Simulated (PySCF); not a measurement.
Computed magnetic data of one metal complex (SC-NEVPT2 in the d shell, PySCF, with spin-orbit coupling):

| T / K | χT / cm³ K mol⁻¹ | μeff / μB |
| --- | --- | --- |
| 2 | 2.398 | 4.38 |
| 5 | 2.603 | 4.56 |
| 10 | 2.847 | 4.77 |
| 20 | 3.113 | 4.99 |
| 30 | 3.208 | 5.07 |
| 50 | 3.261 | 5.11 |
| 75 | 3.278 | 5.12 |
| 100 | 3.285 | 5.12 |
| 150 | 3.292 | 5.13 |
| 200 | 3.299 | 5.14 |
| 250 | 3.306 | 5.14 |
| 300 | 3.313 | 5.15 |

Powder magnetisation at 2 K: 0.98 μB at 0.5 T, 1.61 μB at 1 T, 2.13 μB at 2 T, 2.33 μB at 3 T, 2.56 μB at 5 T, 2.73 μB at 7 T.

Problem. Which of these complexes, all computed at model or optimised geometries, gave the data?
A. [FeCl5]3- (d6, trigonal bipyramidal)
B. [Fe(NCS)4]2- (d6, tetrahedral)
C. [CrCl5]3- (d4, square pyramidal)
D. [MnF4]- (d4, tetrahedral)

Solution. B. [Fe(NCS)4]2- (d6, tetrahedral) has NEVPT2: 2S+1 = 5, 5.15 μB at 300 K, 4.77 μB at 10 K, 2.73 μB at 7 T. The others: [CrCl5]3- (d4, square pyramidal) has NEVPT2: 2S+1 = 5, 4.87 μB at 300 K, 4.80 μB at 10 K, 3.66 μB at 7 T; [MnF4]- (d4, tetrahedral) has NEVPT2: 2S+1 = 5, 4.53 μB at 300 K, 3.08 μB at 10 K, 1.44 μB at 7 T; [FeCl5]3- (d6, trigonal bipyramidal) has NEVPT2: 2S+1 = 5, 5.46 μB at 300 K, 5.06 μB at 10 K, 3.11 μB at 7 T.

On [Fe(NCS)4]2-: 5E-like (269 cm⁻¹) lies within 300 cm⁻¹ of 5E-like at NEVPT2 level, inside the method's error: they are parts of one split term, whose order is undecided, and g values and low-temperature moments can hang on it.

Run times: 4 timed runs behind this (inputs of 5 to 13 atoms) took 7.8 to 49 s of wall time each, on one thread of various Arm Neoverse and Intel Xeon processors. The hosts were shared with other jobs, which can slow a run.
